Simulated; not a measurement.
System: C2H10P2Si, charge 0, multiplicity 1. SMILES: C[Si](C)(P)P

Atoms: C1, Si2, C3, P4, P5, H6, H7, H8, H9, H10, H11, H12, H13, H14, H15. Bonds: C1-Si2, C1-H6, C1-H7, C1-H8, Si2-C3, Si2-P4, Si2-P5, C3-H9, C3-H10, C3-H11, P4-H12, P4-H13, P5-H14, P5-H15.

Optimised bond lengths (Å) and angles (degrees) at several levels: HF/def2-TZVP with the program; SVWN5/def2-TZVP with the program; PBE/def2-TZVP with the program; r2SCAN/def2-TZVP with the program; B3LYP-D3(BJ)/def2-TZVP with the program; PBE0/def2-TZVP with the program; wB97X-V/def2-TZVP with the program.

```json
[
 {"coordinate": "C1-Si2", "HF/def2-TZVP": "1.882", "SVWN5/def2-TZVP": "1.860", "PBE/def2-TZVP": "1.888", "r2SCAN/def2-TZVP": "1.875", "B3LYP-D3(BJ)/def2-TZVP": "1.878", "PBE0/def2-TZVP": "1.875", "wB97X-V/def2-TZVP": "1.876"},
 {"coordinate": "C1-H6", "HF/def2-TZVP": "1.086", "SVWN5/def2-TZVP": "1.103", "PBE/def2-TZVP": "1.101", "r2SCAN/def2-TZVP": "1.094", "B3LYP-D3(BJ)/def2-TZVP": "1.092", "PBE0/def2-TZVP": "1.093", "wB97X-V/def2-TZVP": "1.095"},
 {"coordinate": "C1-H7", "HF/def2-TZVP": "1.085", "SVWN5/def2-TZVP": "1.101", "PBE/def2-TZVP": "1.099", "r2SCAN/def2-TZVP": "1.092", "B3LYP-D3(BJ)/def2-TZVP": "1.091", "PBE0/def2-TZVP": "1.092", "wB97X-V/def2-TZVP": "1.094"},
 {"coordinate": "Si2-C3", "HF/def2-TZVP": "1.882", "SVWN5/def2-TZVP": "1.860", "PBE/def2-TZVP": "1.888", "r2SCAN/def2-TZVP": "1.876", "B3LYP-D3(BJ)/def2-TZVP": "1.878", "PBE0/def2-TZVP": "1.876", "wB97X-V/def2-TZVP": "1.876"},
 {"coordinate": "Si2-P4", "HF/def2-TZVP": "2.280", "SVWN5/def2-TZVP": "2.247", "PBE/def2-TZVP": "2.282", "r2SCAN/def2-TZVP": "2.267", "B3LYP-D3(BJ)/def2-TZVP": "2.271", "PBE0/def2-TZVP": "2.265", "wB97X-V/def2-TZVP": "2.259"},
 {"coordinate": "Si2-P5", "HF/def2-TZVP": "2.280", "SVWN5/def2-TZVP": "2.249", "PBE/def2-TZVP": "2.283", "r2SCAN/def2-TZVP": "2.268", "B3LYP-D3(BJ)/def2-TZVP": "2.272", "PBE0/def2-TZVP": "2.266", "wB97X-V/def2-TZVP": "2.260"},
 {"coordinate": "C3-H10", "HF/def2-TZVP": "1.086", "SVWN5/def2-TZVP": "1.103", "PBE/def2-TZVP": "1.101", "r2SCAN/def2-TZVP": "1.094", "B3LYP-D3(BJ)/def2-TZVP": "1.093", "PBE0/def2-TZVP": "1.094", "wB97X-V/def2-TZVP": "1.095"},
 {"coordinate": "P4-H12", "HF/def2-TZVP": "1.407", "SVWN5/def2-TZVP": "1.433", "PBE/def2-TZVP": "1.432", "r2SCAN/def2-TZVP": "1.422", "B3LYP-D3(BJ)/def2-TZVP": "1.419", "PBE0/def2-TZVP": "1.421", "wB97X-V/def2-TZVP": "1.418"},
 {"coordinate": "Si2-C1-H6", "HF/def2-TZVP": "110.7", "SVWN5/def2-TZVP": "110.7", "PBE/def2-TZVP": "110.7", "r2SCAN/def2-TZVP": "110.7", "B3LYP-D3(BJ)/def2-TZVP": "110.7", "PBE0/def2-TZVP": "110.7", "wB97X-V/def2-TZVP": "110.8"},
 {"coordinate": "Si2-C1-H7", "HF/def2-TZVP": "111.4", "SVWN5/def2-TZVP": "111.2", "PBE/def2-TZVP": "111.3", "r2SCAN/def2-TZVP": "111.5", "B3LYP-D3(BJ)/def2-TZVP": "111.3", "PBE0/def2-TZVP": "111.3", "wB97X-V/def2-TZVP": "111.3"},
 {"coordinate": "Si2-C1-H8", "HF/def2-TZVP": "110.7", "SVWN5/def2-TZVP": "110.6", "PBE/def2-TZVP": "110.6", "r2SCAN/def2-TZVP": "110.6", "B3LYP-D3(BJ)/def2-TZVP": "110.6", "PBE0/def2-TZVP": "110.6", "wB97X-V/def2-TZVP": "110.7"},
 {"coordinate": "H6-C1-H7", "HF/def2-TZVP": "107.9", "SVWN5/def2-TZVP": "107.9", "PBE/def2-TZVP": "107.9", "r2SCAN/def2-TZVP": "107.8", "B3LYP-D3(BJ)/def2-TZVP": "107.9", "PBE0/def2-TZVP": "107.9", "wB97X-V/def2-TZVP": "107.9"},
 {"coordinate": "H6-C1-H8", "HF/def2-TZVP": "107.9", "SVWN5/def2-TZVP": "108.0", "PBE/def2-TZVP": "108.0", "r2SCAN/def2-TZVP": "107.9", "B3LYP-D3(BJ)/def2-TZVP": "108.0", "PBE0/def2-TZVP": "108.0", "wB97X-V/def2-TZVP": "108.0"}
]
```
